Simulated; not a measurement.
The europium ion Eu2+, configuration [Xe] 4f6.5 5f0.5 (fractional occupations, a model configuration). Calculated with a radial shooting solver on a logarithmic mesh with Libxc functionals: scalar-relativistic Kohn-Sham, PBEsol, spin-polarised, spherical densities, finite nucleus; open shells are filled with parallel spins first (spin-orbit coupling, left out, can overturn this in heavy ions); Fermi nuclear charge, rms radius 5.1115 fm.

X-ray form factor f0, the Fourier transform of the density (f0(0) = 61):

sin(theta)/lambda (1/angstrom),f0 (electrons)
0.05,60.022
0.1,57.881
0.15,55.074
0.2,51.783
0.25,48.360
0.3,45.072
0.4,39.332
0.5,34.696
0.6,30.856
0.8,24.807
1,20.578
1.25,17.225
1.5,14.978
2,11.306

Run time: the calculation behind this needed 0.25 s of wall time on one thread (processor not recorded).
